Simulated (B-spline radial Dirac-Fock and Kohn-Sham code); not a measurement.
## Relativistic shifts of the levels of Bk⁶⁹⁺

System: berkelium as Bk⁶⁹⁺, configuration 1s2 2s2 2p6 3s2 3p6 3d10.

Both columns are ΔSCF binding energies of the configuration average from a radial atomic solver: non-relativistic Hartree-Fock with a point nucleus, and Dirac-Fock with a finite nucleus and the Coulomb interaction alone, averaged over the two j levels with weights 2j+1.

```csv
shell,Hartree-Fock (eV),Dirac-Fock (eV),shift (eV),shift (%)
1s,117356.4,137209.6,+19853.20,+16.92
2s,24385.1,30032.8,+5647.76,+23.16
2p,23771.0,25816.1,+2045.06,+8.60
3s,9331.4,10936.0,+1604.62,+17.20
3p,9043.3,9728.3,+684.94,+7.57
3d,8529.7,8603.7,+74.01,+0.87
```

Relativity binds 1s, 2s, 2p, 3s, 3p, 3d more strongly, among those listed most of all 2s in relative terms.

Values without a named source are computed, but for edge energies of neutral atoms, which are taken from tables.
